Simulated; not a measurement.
P3+, 12 electrons, occupied as [Ne] 3s2. Method: scalar-relativistic Kohn-Sham, PBE, spin-polarised, spherical densities, finite nucleus; Fermi nuclear charge, rms radius 3.1889 fm; computed with a radial shooting solver on a logarithmic mesh with Libxc functionals.

Radial electron density D(r) = 4 pi r^2 rho(r):

```
   r/bohr * D(r) (the largest magnitude, 17.1, reaches the edge; | marks zero)
 0.003336 |*
 0.003761 |*
 0.004207 |*
 0.004743 | *
 0.005348 | *
 0.005981 |  *
 0.006744 |  *
 0.007604 |   *
 0.008505 |    *
 0.009589 |     *
  0.01081 |       *
  0.01219 |        *
  0.01363 |          *
  0.01537 |            *
  0.01733 |               *
  0.01939 |                  *
  0.02186 |                     *
  0.02465 |                         *
  0.02757 |                             *
  0.03108 |                                 *
  0.03505 |                                      *
   0.0392 |                                          *
   0.0442 |                                              *
  0.04983 |                                                 *
  0.05574 |                                                    *
  0.06284 |                                                      *
  0.07085 |                                                      *
  0.07925 |                                                     *
  0.08936 |                                                   *
   0.1007 |                                                *
   0.1127 |                                            *
   0.1271 |                                        *
   0.1433 |                                     *
   0.1615 |                                  *
   0.1807 |                                  *
   0.2037 |                                   *
   0.2297 |                                      *
   0.2569 |                                         *
   0.2896 |                                              *
   0.3266 |                                                 *
   0.3653 |                                                  *
   0.4118 |                                                 *
   0.4643 |                                             *
   0.5194 |                                        *
   0.5856 |                                *
   0.6603 |                        *
   0.7385 |                 *
   0.8327 |            *
   0.9388 |        *
     1.05 |      *
    1.184 |     *
    1.335 |    *
    1.493 |    *
    1.684 |    *
    1.898 |   *
     2.14 |  *
    2.394 | *
    2.699 |*
    3.043 *
    3.404 *
    3.838 *
    4.327 *
     4.84 *
    5.457 *
```

D(r) has 2 maxima, at r = 0.0697, 0.371 bohr, and minima at 0.178 bohr, inside which lie 2.18 electrons.

Time and hardware: the run behind this took 0.13 s on one thread of Arm Neoverse N1. The host was shared, so the time is rough.
